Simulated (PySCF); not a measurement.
Compounds:
1. SMILES F[SiH2]n1ccnc1, C₃H₅FN₂Si
2. SMILES CC(=O)c1pcccp1, C₆H₆OP₂
3. SMILES C=C/C([SiH3])=P/c1ccoc1, C₇H₉OPSi
4. `InChI=1S/C8H7NO/c1-3-8-4-5-9(10)7(2)6-8/h1,4-6H,2H3`
5. SMILES p1cpc(C#C)pc1, C₅H₃P₃
6. `C1(C2=NN=C(C=C)O2)CC1`, C₇H₈N₂O
7. SMILES C(C)C#P, C₃H₅P
8. `O=Cc1ccnn1C1CC1`, C₇H₈N₂O

How the numbers were obtained: PBE0/pcSseg-1 with gauge-including orbitals, coordinates at the GFN2-xTB level, in PySCF 2.14.0 with density-fitted response routines (single conformer, averaged over atoms made equivalent by symmetry, fast rotation or ring inversion, non-relativistic, no solvent).

References, each an isolated molecule treated in the same way: TMS for $^{1}$H (σ = 31.72 ppm) and $^{13}$C (σ = 186.93 ppm). Shifts are as computed. Against solution values, carbons near 30 ppm lie about +3 ppm off and those near 130 ppm about +5 ppm. Of 1211 compounds with measured shifts, 218 miss one by over three times the rms of a fit or turn the order of signals round; such compounds aren't used in these exercises.

**Question.** Which show a $^{1}$H signal above 9 ppm from a carbon-bound hydrogen?

**Answer.** 2 (9.49: hydrogen on an aromatic CH); 5 (11.07: hydrogen on an aromatic CH); 8 (10.18: hydrogen on an aldehyde carbonyl carbon).

**Question.** Which show a $^{13}$C signal between 60 and 100 ppm?

**Answer.** 4 (91.4, 86.8: terminal alkyne carbon, alkyne carbon); 5 (92.5: alkyne carbon).

**Question.** Which give exactly 4 $^{13}$C signals?

**Answer.** 5 (δ 188.2, 186.3, 114.8, 92.5).

Run times: 8 timed runs behind this (PBE0/pcSseg-1 NMR shielding; inputs of 9 to 19 atoms) needed 19 to 81 s of wall time each (median 33 s), on one thread of various Arm Neoverse and Intel Xeon processors (where recorded). Some hosts were shared with other jobs.
